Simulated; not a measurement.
`C[SeH]` + `B1CN1` → `CN1BC1` + H₂Se at 500 K and 1 bar (substitution at a C–Se bond).

Gas-phase electronic energies from the program, PBE0-D4/def2-TZVP geometries. CCSD(T)/CBS adds triple-zeta CCSD(T) − MP2 to the extrapolated MP2 energy (def2 sets, frozen cores). This one scheme is used for every species. For Se outer-core shells are correlated without core-valence functions, which leaves a few kJ/mol of doubt a bond. Scalar relativity is left out up to krypton.

```tsv
species	CCSD(T)/CBS energy (Eh)	H − E (kJ/mol)	S (J/(mol·K))
`C[SeH]`	-2441.15625	142.1	299.3
`B1CN1`	-119.91915	167.6	290.3
`CN1BC1`	-159.17491	251.3	336.4
H₂Se	-2401.89790	53.1	237.8
```

H − E and S are ideal-gas, rigid-rotor, harmonic terms from PBE0-D4/def2-TZVP. 1 Eh = 2625.50 kJ/mol, R = 8.31446 J/(mol·K).

**Question.** By hand: ΔE, ΔH, ΔS and ΔG.

**Answer.** ΔE = (-159.17491) + (-2401.89790) − (-2441.15625) − (-119.91915) = 0.00259 Eh = 6.8 kJ/mol. Δ(H − E) = 251.3 + 53.1 − 142.1 − 167.6 = -5.3, so ΔH = 1.5 kJ/mol. ΔS = 336.4 + 237.8 − 299.3 − 290.3 = -15.4 J/(mol·K). ΔG = 1.5 − 500 × (-15.4)/1000 = 9.2 kJ/mol.

**Question.** By hand: the equilibrium constant, and the temperature at which ΔG would vanish if ΔH and ΔS stayed fixed.

**Answer.** log₁₀ K = −ΔG/(RT ln 10) = -1.0. ΔH and −TΔS have one sign here, so there is no such temperature. One of them is within its doubt of zero, so this could turn.

TΔS isn't small against ΔH here. A doubt of 5 kJ/mol in ΔE shifts log₁₀ K by 0.5 here. These are equilibria of isolated gas molecules and say nothing of rates. Largest T1 diagnostic: 0.013 (customary marks: 0.02 for closed shells, 0.045 for open ones).

Wall-clock times of runs on species here (3 to 10 atoms): PBE0-D4/def2-TZVP relaxation (4 runs), 3.7 to 12 s each; PBE0-D4/def2-TZVP vibrational analysis (4 runs), 4.5 s to 1.7 min each. They ran on 2 threads of various AMD EPYC, Arm Neoverse and Intel Xeon processors (where recorded). Some hosts were shared, so the times are rough. The program was a development build.
